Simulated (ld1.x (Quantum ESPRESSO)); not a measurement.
**Building the ultrasoft potential for thorium (Th) (PBE, scalar-relativistic).**

ld1.x (Quantum ESPRESSO) 7.5 input, shortened:

```
&input
   title='Th', zed=90., rel=1, dft='PBE', iswitch=3,
   config='[Rn] 5f0 6d2 7s1.5 7p0.5'
 /
 &inputp
   pseudotype=3, tm=.true., lloc=-1, rcloc=1.65,
   nlcc=.true., rcore=1.20,
   which_augfun='PSQ', rmatch_augfun_nc=.true.
 /
8
6S  1  0   2.00   0.00  1.95  2.30  0.0
7S  2  0   1.50   0.00  1.95  2.30  0.0
6P  2  1   6.00   0.00  3.20  3.50  0.0
7P  3  1   0.50   0.00  3.20  3.50  0.0
6D  3  2   2.00   0.00  2.50  3.35  0.0
6D  3  2   0.00   1.35  2.50  3.35  0.0
5F  4  3   0.00   0.00  1.80  1.95  0.0
5F  4  3   0.00   2.50  1.80  1.95  0.0
 &test
   configts(1)='5f0 6s2 6p6 6d2 7s1.5 7p0.5'
 /
```

What the tests gave:

```
Ghost test                                : ghost state, extra bound levels that the all-electron valence spectrum of the same l lacks: s at -60.7 eV (p, d not tested); a true bound ghost makes a file unfit for plane-wave use (spherical-Bessel basis up to 400 Ry, 20 bohr box)
Configuration tests                       : test run stopped at test 1 of 7 (negative rho)
Lowest eigenvalue of the overlap operator : -0.47 (p channel); it is negative, so in a basis up to 400 Ry S is not positive definite and the file is unfit for use
Density cutoff estimated by the generator : 182 Ry
```

Note: ghost state, extra bound levels that the all-electron valence spectrum of the same l lacks: s at -60.7 eV (p, d not tested). A true bound ghost makes a file unfit for plane-wave use. Its overlap operator is not positive definite in a basis up to 400 Ry (lowest eigenvalue p -0.47, d -0.13), so the file is unfit for use: the generalised eigenproblem breaks down once the basis is large enough, and its test numbers describe a broken file.

Generation and tests took about 1.3 s on one core of a shared server CPU.
